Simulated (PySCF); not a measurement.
`[Se@]([C@@H](C)CF)(C)=O`, C$_{4}$H$_{9}$FOSe

Geometry:
```tsv
atom	x (Å)	y (Å)	z (Å)
C1	-1.604	-1.140	-0.336
C2	-0.540	-0.062	-0.238
C3	-1.023	1.184	0.477
F4	-1.927	1.853	-0.312
Se5	1.028	-0.847	0.744
C6	2.360	0.446	0.084
O7	1.372	-2.169	-0.087
H8	-1.989	-1.390	0.653
H9	-2.430	-0.803	-0.960
H10	-1.167	-2.035	-0.776
H11	-0.167	0.195	-1.237
H12	-0.210	1.890	0.679
H13	-1.540	0.936	1.410
H14	2.217	1.424	0.529
H15	3.334	0.046	0.360
H16	2.279	0.482	-1.001
```

Method: PySCF 2.14.0, TDDFT LC-wPBE/aug-cc-pVDZ circular dichroism and optical rotation, one conformer, gas phase. Geometry: GFN2-xTB.

The molecule is flexible and this is one conformer; a measurement averages over conformers. The calculation is non-relativistic, which matters for the atoms heavier than Zn.

Problem. What are the CIP labels of the stereocentres?

Solution. C2 S, Se5 S.

Problem. List the lowest 12 singlet excitations with oscillator and rotatory strengths.

Solution. Rotatory strengths R in 10⁻⁴⁰ esu² cm², velocity form and length form (origin at the centre of mass); f in length form.
| state | E (eV) | λ (nm) | f | R (velocity) | R (length) | main |
| --- | --- | --- | --- | --- | --- | --- |
| 1 | 5.65 | 219 | 0.021 | -50.9 | -51.2 | HOMO→LUMO+7 0.32, HOMO→LUMO+10 0.19 |
| 2 | 5.76 | 215 | 0.058 | +47.2 | +48.1 | HOMO→LUMO+9 0.47 |
| 3 | 6.53 | 190 | 0.002 | +3.2 | +3.4 | HOMO−1→LUMO+7 0.26, HOMO−1→LUMO+10 0.25 |
| 4 | 6.67 | 186 | 0.035 | +3.7 | +3.9 | HOMO→LUMO+6 0.24, HOMO→LUMO+3 0.08 |
| 5 | 6.86 | 181 | 0.007 | +10.0 | +10.3 | HOMO→LUMO 0.34, HOMO−1→LUMO+9 0.20 |
| 6 | 7.19 | 172 | 0.112 | -7.9 | -7.5 | HOMO→LUMO 0.28, HOMO→LUMO+2 0.11 |
| 7 | 7.40 | 168 | 0.040 | -0.3 | -0.4 | HOMO→LUMO+2 0.43, HOMO→LUMO+12 0.11 |
| 8 | 7.65 | 162 | 0.010 | +21.9 | +21.8 | HOMO→LUMO+1 0.36, HOMO−1→LUMO 0.14 |
| 9 | 7.74 | 160 | 0.005 | -4.9 | -4.7 | HOMO→LUMO+3 0.44, HOMO→LUMO 0.10 |
| 10 | 7.80 | 159 | 0.017 | -5.4 | -5.4 | HOMO−1→LUMO+6 0.25, HOMO−1→LUMO 0.17 |
| 11 | 7.85 | 158 | 0.129 | +6.2 | +6.1 | HOMO−1→LUMO 0.24, HOMO−1→LUMO+2 0.13 |
| 12 | 8.18 | 152 | 0.009 | -3.2 | -3.4 | HOMO→LUMO+4 0.46, HOMO−1→LUMO+2 0.09 |

Among the states computed, the strongest CD band (largest |R|) is state 1. The largest dissymmetry factor in size, g = 4R/(D+G), with D and G the electric and magnetic dipole strengths, is +0.024 for state 8 (velocity form, f = 0.011), among bands with |R| over 0.5. The mirror image has the same energies and oscillator strengths and all R with the opposite sign.

The PySCF run behind this (16 atoms in its input) took 2.4 min (wall time) on one thread of Arm Neoverse V1, with a peak memory of 1.1 GiB. The host was shared with other jobs.
